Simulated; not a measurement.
The gradient vanishes at this geometry of C2Si2 (point group Cs).

```xyz
4

Si    -0.3780    -0.2170     1.6167
C      0.5691    -0.3144    -1.2639
Si    -0.4435     1.1981    -0.4748
C      0.2914    -0.5403    -0.0052
```
Charge 0, spin multiplicity 1.

A frequency calculation with B3LYP (VWN5)-D3(BJ)/def2-TZVP, restricted follows. What does it show?

Minimum. Harmonic wavenumbers (cm⁻¹): 202, 286, 498, 635, 716, 1589. The finite-difference Hessian keeps the D3 coordination weights fixed. Another start of this set ends 5.81 kcal/mol lower at this level ([Si]1=C2[Si]=C12; D2h). The multiplicity was held at 1; other spin states were not compared, and one may lie lower.
